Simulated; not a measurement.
These are the eigenvalues of the occupied orbitals of an atom or ion with whole-number occupations (Ry). Calculated with a radial shooting solver on a logarithmic mesh with Libxc functionals: scalar-relativistic Kohn-Sham, PBE, spin-polarised, spherical densities, point nucleus.

1s down: -8534.643
1s up: -8534.643
2s up: -1596.252
2s down: -1596.252
2p up: -1325.264
2p down: -1325.264
3s up: -403.4808
3s down: -403.4579
3p up: -328.2983
3p down: -328.2745
3d up: -263.3224
3d down: -263.3040
4s up: -103.2827
4s down: -103.2676
4p up: -78.73774
4p down: -78.72533
4d up: -54.11365
4d down: -54.10021
4f up: -28.01482
4f down: -27.99296
5s up: -23.45404
5s down: -23.37731
5p up: -15.89907
5p down: -15.79367
5d up: -7.97625
5d down: -7.83817
6s up: -4.33190
6s down: -4.17095
6p up: -2.55371
6p down: -2.42248
5f up: -1.03781

Which element is it, and in what charge state? The configuration may be excited. Open shells, if any, are filled with parallel spins first.

Answer. Z = 92, uranium, charge +2: U2+ in [Rn] 5f4. The list shows which subshells hold electrons but not how many an open one holds; the 1s level, -4267.3 hartree, gives Z - s = 92.4 by -(Z - s)^2/2, which with screening and relativity narrows Z to a few neighbours, and the depths of the outer levels then fix element, charge and occupations together.

Cost: the run behind this took 0.36 s of wall time on one thread (processor not recorded).
